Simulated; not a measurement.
Start from `NC#CF` and change one atom or group to get `NC#C[TeH]`.

PBE0-D4/def2-TZVP geometries, multiplicity 1. Each molecule was computed in one conformer, which needn't be the lowest.

Elements past krypton have def2 core potentials.

| property | `NC#CF` |
| --- | --- |
| size of the dipole moment (PBE/def2-TZVPP) / D | 2.12 |
| HOMO–LUMO gap (B3LYP/def2-TZVPP) / eV | 6.66 |
| size of the dipole moment (ωB97M-V/def2-TZVPP) / D | 2.19 |
| ideal-gas entropy at 298 K and 1 bar (rigid rotor, harmonic PBE0-D4/def2-TZVP) / J/(mol·K) | 279 |
| zero-point energy (PBE0-D4/def2-TZVP) / kJ/mol | 99.4 |
| LUMO energy (PBE/def2-TZVPP) / eV | -0.04 |

(1) Give the same properties after the change, and the shifts. (Best estimate.)

Answers

(1) The program gave:
```tsv
property	`NC#C[TeH]`	shift
size of the dipole moment (PBE/def2-TZVPP) / D	2.27	0.15
HOMO–LUMO gap (B3LYP/def2-TZVPP) / eV	5.15	-1.51
size of the dipole moment (ωB97M-V/def2-TZVPP) / D	2.20	0.01
ideal-gas entropy at 298 K and 1 bar (rigid rotor, harmonic PBE0-D4/def2-TZVP) / J/(mol·K)	324	45
zero-point energy (PBE0-D4/def2-TZVP) / kJ/mol	111.6	12.2
LUMO energy (PBE/def2-TZVPP) / eV	-1.22	-1.18
```

With PBE0 the HOMO rises by 0.48 eV and the LUMO falls by 1.19 eV, so the gap narrows by about 1.67 eV. PBE moves the HOMO by 0.16 eV and ωB97M-V by 0.68 eV. The zero-point energy changes by 12.2 kJ/mol with +3 modes. Dipoles are sizes alone; their direction can turn.

B3LYP here is the variant with VWN-RPA as its local correlation; programs differ in this.

Spin–orbit coupling is left out; it splits and shifts lone-pair levels of the heavy atoms by tenths of an eV.

Positive LUMOs are unbound, so they and the gaps depend on the basis.

Wall-clock times of runs on species here (6 to 7 atoms): PBE0-D4/def2-TZVPP single point (2 runs), 1.1 to 3 s each; B97M-V/def2-TZVPP single point (2 runs), 2 to 9 s each; wB97M-V/def2-TZVPP single point (2 runs), 2.8 to 12 s each; PBE0-D4/def2-TZVP relaxation (2 runs), 14 to 30 s each; PBE0-D4/def2-TZVP vibrational analysis (2 runs), 45 s to 1.9 min each. They ran on 2 threads of Arm Neoverse V1 or Intel Xeon 6975P-C. The hosts were shared, and the program was a development build.
